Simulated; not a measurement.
Sg XII, configuration [Xe] 4f14 5d9 5f12 6s2 6p4 (not the ground configuration).

Calculated with a radial shooting solver on a logarithmic mesh with Libxc functionals: scalar-relativistic Kohn-Sham, PBE, spin-polarised, spherical densities, finite nucleus; open shells are filled with parallel spins first (spin-orbit coupling, left out, can overturn this in heavy ions); Fermi nuclear charge, rms radius 5.97 fm (estimated from 0.836 A^(1/3) + 0.57 fm).

Energy parts (Ry):
total: -80826.7513
kinetic: 102417.9845
electron-nucleus: -210000.7338
Hartree: 27969.1975
exchange-correlation: -1213.1995

Orbitals (lengths in bohr, moments of r in powers of bohr; r(max) is where P^2 peaks):
orbital  occ.  eigenvalue (Ry)      <r^2>    r(max)
1s up       1        -12193.22  0.0001702  0.006076
1s down     1        -12193.20  0.0001702  0.006076
2s up       1        -2428.491   0.002492   0.03813
2s down     1        -2428.460   0.002492   0.03813
2p up       3        -1896.191   0.002455   0.03432
2p down     3        -1896.158   0.002455   0.03432
3s up       1        -650.7153    0.01609    0.1094
3s down     1        -650.6625    0.01609    0.1094
3p up       3        -507.3674    0.01853    0.1161
3p down     3        -507.3104    0.01853    0.1161
3d up       5        -409.7614    0.01569   0.09576
3d down     5        -409.7052    0.01569   0.09576
4s up       1        -189.7581    0.07223    0.2424
4s down     1        -189.7031    0.07223    0.2424
4p up       3        -143.2191    0.08864    0.2666
4p down     3        -143.1709    0.08862    0.2666
4d up       5        -106.0108    0.09556    0.2691
4d down     5        -105.9559    0.09551    0.2691
4f up       7        -69.90137    0.08797    0.2281
4f down     7        -69.83406    0.08791    0.2282
5s up       1        -56.55079     0.2843    0.4869
5s down     1        -56.35799     0.2839    0.4866
5p up       3        -41.24475     0.3715    0.5502
5p down     3        -41.02428     0.3709    0.5499
5d up       5        -27.94583     0.4792    0.6066
5d down     4        -27.71106     0.4782    0.6063
5f up       7        -15.50343     0.7127    0.6844
5f down     5        -15.25447     0.7116    0.6835
6s up       1        -19.33084      1.140    0.9684
6s down     1        -19.07024      1.142    0.9673
6p up       3        -14.88040      1.581     1.136
6p down     1        -14.62917      1.594     1.137

The highest occupied level is 6p down at -199.04 eV. Spin moment in Bohr magnetons: 5. The electron density at the nucleus is 2.342e+07 e/bohr^3 (large components only). Summed over all electrons, <r^2> = 27.45 bohr^2, which gives a Langevin (diamagnetic) susceptibility term of -21.7 x 10^-6 cm^3/mol. The density falls to 0.001 e/bohr^3 at r = 2.42 bohr.

The calculation behind this took 0.34 s of wall time on one thread (processor not recorded).
